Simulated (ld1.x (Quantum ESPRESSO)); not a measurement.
Which change was made? (At, TM semilocal)

| Property | Result |
| --- | --- |
| Element | astatine (At) |
| Generator | ld1.x (Quantum ESPRESSO) 7.5 |
| Type | norm-conserving Troullier–Martins (semilocal form) |
| Functional | LDA (PZ) |
| Relativity | scalar-relativistic |
| Frozen core | [Xe] 4f14 |
| Valence charge | 17 |
| Reference configuration | 5d10 6s2 6p5 |
| Partial waves | 6p (bound): rc 2.20 bohr; 5d (bound): rc 1.55 bohr; 6s (bound): rc 1.50 bohr |
| Local potential | the s channel |
| Core correction | Bessel-smoothed model core inside 0.85 bohr |

Cutoffs, loose and tight: the cutoffs (Ry, on a coarse ladder) from which the occupation-weighted sum of valence levels, in a spherical-Bessel basis at the reference potential, stays within 10 and 1 mRy of its value at 400 Ry. They do not see the model core or the augmentation charge, which bear on the density cutoff. Test errors are all-electron minus pseudo excitation energies from the reference, over the configurations 5d10 6s2 6p4; 5d10 6s2 6p3; 5d10 6s2 6p2; 5d10 6s2 6p1; 5d10 6s2 6p4.5; 5d9 6s2 6p6; 5d9 6s2 6p5 (two spin-polarised tests are not counted in the largest error); variants that change the core or the reference have their own tests. The largest error is taken over the tests solved by every variant that gives reliable tests at all, those not shown here included: 5d10 6s2 6p1; 5d10 6s2 6p2; 5d10 6s2 6p3; 5d10 6s2 6p4; 5d10 6s2 6p4.5; 5d9 6s2 6p5.

The base gives: outcome: generated; cutoff, loose: 70 Ry; cutoff, tight: 120 Ry; bound ghosts: none; largest test error (meV): -134.

Q: After one change the result is: outcome: failed: the pseudo-atom did not reach self-consistency. Which change was it?
A. core [Xe] 4f14 5d10, valence charge 7; reference 6s2 6p4.5; waves now 6p (bound): rc 1.80 bohr; 6s (bound): rc 0.90 bohr; core correction none
B. type ultrasoft, which also changes the form from semilocal to separable; waves now 6s (bound): rcut 1.30, rcutus 1.50 bohr; 6s channel at -0.3 Ry: rcut 1.30, rcutus 1.50 bohr; 6p (bound): rcut 1.90, rcutus 2.20 bohr; 6p channel at 1.05 Ry: rcut 1.90, rcutus 2.20 bohr; 5d (bound): rcut 1.35, rcutus 1.55 bohr; 5d channel at 0.65 Ry: rcut 1.35, rcutus 1.55 bohr; local potential all-electron potential smoothed inside 1.50 bohr (lloc = -1); augmentation PSQ, radius 1.45 bohr
C. reference 5d10 6s2 6p3
D. wave 6s (bound): rc 1.50 bohr becomes 6s (bound): rc 1.24 bohr

A: A. The others give: type ultrasoft, which also changes the form from semilocal to separable; waves now 6s (bound): rcut 1.30, rcutus 1.50 bohr; 6s channel at -0.3 Ry: rcut 1.30, rcutus 1.50 bohr; 6p (bound): rcut 1.90, rcutus 2.20 bohr; 6p channel at 1.05 Ry: rcut 1.90, rcutus 2.20 bohr; 5d (bound): rcut 1.35, rcutus 1.55 bohr; 5d channel at 0.65 Ry: rcut 1.35, rcutus 1.55 bohr; local potential all-electron potential smoothed inside 1.50 bohr (lloc = -1); augmentation PSQ, radius 1.45 bohr → outcome: failed: chargeps: negative rho | wave 6s (bound): rc 1.50 bohr becomes 6s (bound): rc 1.24 bohr → outcome: generated; cutoff, loose: 160 Ry; cutoff, tight: 300 Ry; bound ghosts: s (extra level of the local part); largest test error (meV): +109 | reference 5d10 6s2 6p3 → outcome: generated; cutoff, loose: 70 Ry; cutoff, tight: 120 Ry; bound ghosts: none; largest test error (meV): -329. In the semilocal form every listed channel keeps its own potential, so the choice of the local channel does not act on these tests. It acts once the file is put into the separable form.

Cost: 5 timed runs behind this (2 unconverged or failed) lasted 1.2 to 3.5 s of wall time each (median 2.2 s), on one thread (processor not recorded).
